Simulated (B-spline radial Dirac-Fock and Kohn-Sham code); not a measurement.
What relativity does to the binding energies of Rf⁷⁵⁺

System: rutherfordium as Rf⁷⁵⁺, [Ar] 3d10 4s1 (predicted ground configuration).

Both columns are ΔSCF binding energies of the configuration average from a radial atomic solver: non-relativistic Hartree-Fock with a point nucleus, and Dirac-Fock with a finite nucleus and the Coulomb interaction alone, averaged over the two j levels with weights 2j+1.

| shell | Hartree-Fock (eV) | Dirac-Fock (eV) | shift (eV) | shift (%) |
| --- | --- | --- | --- | --- |
| 1s | 135535.6 | 163432.6 | +27896.91 | +20.58 |
| 2s | 28455.3 | 36496.5 | +8041.24 | +28.26 |
| 2p | 27790.0 | 30708.2 | +2918.23 | +10.50 |
| 3p | 10654.8 | 11625.9 | +971.15 | +9.11 |
| 3d | 10093.4 | 10193.3 | +99.98 | +0.99 |
| 4s | 5708.6 | 6586.1 | +877.51 | +15.37 |

Relativity binds 1s, 2s, 2p, 3p, 3d, 4s more strongly, among those listed most of all 2s in relative terms.

Values without a named source are computed, but for edge energies of neutral atoms, which are taken from tables.
